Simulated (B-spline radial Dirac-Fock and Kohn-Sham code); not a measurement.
**Kohn-Sham estimates against Dirac-Fock for the levels of Pu⁵¹⁺**

System: Pu⁵¹⁺, [Kr] 4d7.

The density-functional columns are spherical, spin-unpolarised Dirac-Kohn-Sham results without Breit or QED terms: −ε is minus the orbital energy of the initial state and ΔSCF the difference of two total energies. The reference in the last column comes from Dirac-Fock (average of configuration) total-energy differences with a finite nucleus, the Breit interaction including its frequency dependence, and self-energy and vacuum-polarisation corrections. All numbers are from a radial B-spline solver, in eV; a selection of levels is shown. For the 1s level of heavy atoms much of the gap between ΔSCF and the reference is the Breit and QED part, -796.1 eV here; for other levels the error of the functional can be larger.

| level | LDA −ε | LDA ΔSCF | Dirac-Fock |
| --- | --- | --- | --- |
| 1s | 124360.0 | 125192.4 | 124397.8 |
| 2s | 25510.0 | 25697.5 | 25725.9 |
| 2p1/2 | 24741.9 | 24978.5 | 24880.6 |
| 2p3/2 | 20483.9 | 20672.4 | 20668.6 |
| 3s | 8346.2 | 8421.8 | 8484.3 |
| 3p1/2 | 7997.0 | 8077.5 | 8108.4 |
| 3p3/2 | 6989.5 | 7061.0 | 7100.3 |
| 3d5/2 | 6235.8 | 6315.4 | 6321.7 |
| 4s | 3750.9 | 3790.6 | 3816.2 |
| 4p1/2 | 3593.8 | 3634.1 | 3641.8 |
| 4p3/2 | 3270.4 | 3307.3 | 3320.1 |
| 4d | 2987.7 | 3025.6 | 3021.9 |

Values without a named source are computed, but for edge energies of neutral atoms, which are taken from tables.
